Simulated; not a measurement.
Species: the sulfur ion S2+. Configuration: [Ne] 3s2 3p2. Method: non-relativistic Kohn-Sham, HCTH/407, spin-unpolarised, spherical densities, point nucleus; computed with a radial shooting solver on a logarithmic mesh with Libxc functionals.

Radial electron density D(r) = 4 pi r^2 rho(r):

```
   r/bohr * D(r) (the largest magnitude, 18.3, reaches the edge; | marks zero)
 0.008171 |    *
 0.009213 |     *
  0.01039 |       *
  0.01171 |         *
  0.01321 |           *
  0.01489 |             *
  0.01679 |                *
  0.01893 |                   *
  0.02134 |                      *
  0.02406 |                          *
  0.02713 |                              *
  0.03059 |                                   *
  0.03449 |                                       *
  0.03889 |                                           *
  0.04384 |                                               *
  0.04943 |                                                  *
  0.05574 |                                                     *
  0.06284 |                                                      *
  0.07085 |                                                      *
  0.07989 |                                                    *
  0.09007 |                                                  *
   0.1016 |                                              *
   0.1145 |                                          *
   0.1291 |                                       *
   0.1444 |                                    *
   0.1628 |                                   *
   0.1836 |                                    *
    0.207 |                                       *
   0.2334 |                                           *
   0.2631 |                                               *
   0.2967 |                                                  *
   0.3345 |                                                    *
   0.3771 |                                                   *
   0.4252 |                                               *
   0.4794 |                                         *
   0.5406 |                                 *
   0.6095 |                        *
   0.6872 |                 *
   0.7748 |            *
   0.8736 |         *
    0.985 |       *
    1.111 |       *
    1.252 |        *
    1.412 |        *
    1.592 |       *
    1.795 |      *
    2.024 |    *
    2.282 |   *
    2.572 | *
      2.9 |*
     3.27 |*
    3.687 *
    4.157 *
    4.687 *
    5.285 *
    5.959 *
```

D(r) has 3 maxima, at r = 0.0659, 0.340, 1.37 bohr, and minima at 0.164, 1.04 bohr, inside which lie 2.18, 10.40 electrons.

Timing: the run behind this took 0.06 s (wall time) on one thread of AMD EPYC 7R43. The host was shared, so the time is rough.
